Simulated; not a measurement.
`BC(B)(C)O` + H₂ → `BC(B)C` + H₂O at 700 K and 1 bar (hydrogenolysis of a C–O bond).

Program: an electronic-structure code. Geometries: PBE0-D4/def2-TZVP. ΔE: electronic, gas phase. CBS: MP2 limit from def2 TZ/QZ plus the TZ coupled-cluster correction, frozen cores. This one scheme is used for every species. One conformer a species, not always the lowest.

```tsv
species	CCSD(T)/CBS energy (Eh)	H − E (kJ/mol)	S (J/(mol·K))
`BC(B)(C)O`	-205.62659	350.5	451.1
H₂	-1.17544	46.8	155.3
`BC(B)C`	-130.46858	326.5	434.2
H₂O	-76.37941	80.5	218.4
```

H − E and S are ideal-gas, rigid-rotor, harmonic terms from PBE0-D4/def2-TZVP, for one conformer and one mirror image of each species. The MP2-based limit puts H₂ 0.8 mEh under its directly extrapolated value; such offsets cancel only in part. 1 Eh = 2625.50 kJ/mol, R = 8.31446 J/(mol·K).

Task: By hand: ΔE, ΔH, ΔS and ΔG.

Result: ΔE = (-130.46858) + (-76.37941) − (-205.62659) − (-1.17544) = -0.04596 Eh = -120.7 kJ/mol. Δ(H − E) = 326.5 + 80.5 − 350.5 − 46.8 = 9.7, so ΔH = -111.0 kJ/mol. ΔS = 434.2 + 218.4 − 451.1 − 155.3 = 46.2 J/(mol·K). ΔG = -111.0 − 700 × (46.2)/1000 = -143.3 kJ/mol.

Task: By hand: the equilibrium constant, and the temperature at which ΔG would vanish if ΔH and ΔS stayed fixed.

Result: log₁₀ K = −ΔG/(RT ln 10) = 10.7. ΔH and −TΔS have one sign here, so there is no such temperature.

ΔH outweighs TΔS. A doubt of 5 kJ/mol in ΔE shifts log₁₀ K by 0.4 here. Other conformers and mirror images would add mixing entropy, several J/(mol·K) or more a flexible species. These are equilibria of isolated gas molecules and say nothing of rates. Largest T1 diagnostic: 0.012 (customary marks: 0.02 for closed shells, 0.045 for open ones).

Wall-clock times of runs on species here (2 to 13 atoms): PBE0-D4/def2-TZVP relaxation (4 runs), 0.15 to 42 s each; PBE0-D4/def2-TZVP vibrational analysis (4 runs), 0.15 s to 3.3 min each. They ran on 2 to 4 threads of Arm Neoverse V1 (where recorded). Some hosts were shared, and the program was a development build.
